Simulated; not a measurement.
Results of a calculation; reference values are marked as such.
Correlation energies from several functionals, in hartree. Species: Th67+ [Ar] 3d5; Zn2+ [Ar] 3d10; Mo+ [Kr] 4d5. Level of theory: non-relativistic Kohn-Sham, LDA (Slater exchange, Perdew-Wang correlation), spin-polarised, spherical densities, point nucleus (a radial shooting solver on a logarithmic mesh with Libxc functionals). Every spin shell is full or empty, so the densities are truly spherical. Functionals are evaluated on that one density, not self-consistently.

functional    Th67+     Zn2+      Mo+
PW92        -3.0636  -2.5723  -3.7975
VWN5        -3.0721  -2.5847  -3.8152
Wigner      -1.1979  -1.5012  -2.0750
Chachiyo    -3.0294  -2.5336  -3.7415
PBEsol      -1.4467  -1.5537  -2.3570
LYP         -1.2395  -1.3724  -1.9985
P86         -1.8590  -1.5365  -2.3480
AM05        -2.8339  -2.3713  -3.5266
TPSS        -1.2428  -1.3613  -2.0710
revTPSS     -1.2517  -1.3812  -2.0977
r2SCAN      -1.2555  -1.3720  -2.0869
B95         -1.9412  -1.6303  -2.4989
Tao-Mo      -1.1862  -1.2959  -1.9904

Cost: 3 timed runs behind this needed 0.13 to 0.2 s of wall time each, on one thread (processor not recorded).
